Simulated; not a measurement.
PBE against PBE0 for [TiF(OH)2]+, multiplicity 1. Each level is taken at its own relaxed geometries (where no basis is named, def2-TZVP; DFT functionals carry a dispersion term only where D3 is named).

The structure compared is the lowest at PBE0 among those that both levels reach and that pass the checks made (modes over 15 cm⁻¹, clear bonding, no singlet with degenerate open orbitals and, where defined, T1 under 0.022 for singlets or 0.03 for open shells and <S²> within 0.1 of the pure value). Its geometry at PBE0:

```xyz
6

Ti    -0.3609     0.3706     0.3294
F     -1.5390    -0.2221     1.4253
O     -0.7189     0.0118    -1.3027
H     -0.7516    -0.3676    -2.1902
O      1.2422     0.0329     0.8156
H      2.1281    -0.3363     0.9227
```
Charge +1, spin multiplicity 1.

```json
[
 {"quantity": "mean F–Ti bond (Å)", "PBE": "1.733", "PBE0": "1.715", "PBE − PBE0": "+0.019"},
 {"quantity": "mean O–H bond (Å)", "PBE": "0.977", "PBE0": "0.966", "PBE − PBE0": "+0.011"},
 {"quantity": "mean O–Ti bond (Å)", "PBE": "1.731", "PBE0": "1.709", "PBE − PBE0": "+0.022"},
 {"quantity": "highest mode (cm⁻¹)", "PBE": "3688", "PBE0": "3837", "PBE − PBE0": "-149"},
 {"quantity": "harmonic zero-point energy (kcal/mol)", "PBE": "16.94", "PBE0": "17.56", "PBE − PBE0": "-0.62"}
]
```

The ab initio and DFT runs are restricted. Only some starts were tried; other isomers or loose complexes may lie lower. Modes are matched by rank, not by symmetry. 

PBE0 is itself an approximate functional, so these are differences between two approximations. Differences are taken before rounding.
Like structures have the same bonds, angles within 12° and torsions within 30° (torsions about nearly linear Ti–O–H units aside: here the OH groups point differently, the PBE minimum being C1 and the PBE0 one Cs); open shells and d-metal species must also agree within 0.045 Å and 12 % in the top mode, and such a diatomic may not be both longer by over 0.015 Å and stiffer by over 3 % at one level, to screen out the grossest mismatches of electronic state.
Bonds are judged by distance (1.2 times the sum of covalent radii, 1.32 for bridging hydrogen, 1.5 where pieces are held stiffly; atoms across a flat four-ring of two O, N, S or halogen bridges, and doubly bridged s-block atoms, are not joined).
